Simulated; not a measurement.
Reactions of `BC(C)Cl`.

Computed with an electronic-structure code on PBE0-D4/def2-TZVP structures; ΔE is electronic, products minus reactants. CCSD(T)/CBS is the MP2 limit (def2-TZVPP, def2-QZVPP) plus CCSD(T) − MP2 in def2-TZVPP, frozen cores. This one scheme is used for every species. DFT in def2-TZVPP. B3LYP here is the variant with VWN-RPA as its local correlation; programs differ in this. Triplets are unrestricted, without spin–orbit coupling. Elements past krypton have def2 core potentials. For Ga, Ge, I outer-core shells are correlated without core-valence functions, which leaves a few kJ/mol of doubt a bond. Scalar relativity is left out up to krypton. One conformer a species, not always the lowest. Close contacts that the SMILES don't draw, and that count in the energies: Cl···B 2.13 Å in `BC(C)Cl`.

```tsv
reaction	B2PLYP (eV)	B3LYP-D4 (eV)	PBE0-D4 (eV)	PBE-D4 (eV)
`BC(C)Cl` + H–F → `BC(C)F` + HCl	0.35	0.33	0.47	0.50
`BC(C)Cl` → `CB(C)Cl`	-2.18	-2.17	-2.15	-2.09
`BC(C)Cl` → `BCCl` + `[CH2]` (triplet)	4.61	4.62	4.75	4.89
`BC(C)Cl` + HCl → `CC(Cl)Cl` + BH₃	0.85	0.85	0.96	0.99
`BC(C)Cl` + `C[O][GeH]([OH])[F]` → `C[O][GeH]([F])[O]C` + `BCCl`	0.77	0.73	0.86	0.90
`BC(C)Cl` + `[F][ZnH]` → `B[CH](Cl)[Zn][F]` + CH₄	-0.49	-0.47	-0.45	-0.48
`BC(C)Cl` + `CC(C)N` → `BNC(C)C` + `CCCl`	-1.54	-1.54	-1.44	-1.41
`BC(C)Cl` + `[NH2][GaH2]` → `B[NH][GaH2]` + `CCCl`	-1.30	-1.29	-1.19	-1.12
`BC(C)Cl` + HI → `CC(Cl)I` + BH₃	0.75	0.74	0.87	0.89
`BC(C)Cl` + `NCS` → `BNCS` + `CCCl`	-1.57	-1.58	-1.47	-1.44
```

Question: Give the CCSD(T)/CBS values in the same order. (Estimate.)

Answer: The calculation gave: 0.48, -2.15, 4.74, 0.86, 0.83, -0.51, -1.48, -1.24, 0.69, -1.51 eV.

Largest T1 diagnostic: 0.018, for `[F][ZnH]`.

Wall-clock times of runs on species here (2 to 15 atoms): PBE-D4/def2-TZVPP single point (23 runs), 0.2 to 5.5 s each on 2 to 4 threads, plus one NVIDIA H100 GPU for one of the runs; PBE0-D4/def2-TZVP vibrational analysis (20 runs), 1.2 s to 4.3 min each on 2 to 4 threads. They ran on various AMD EPYC, Arm Neoverse and Intel Xeon processors (where recorded). Some hosts and some GPUs were shared, and the program was a development build.
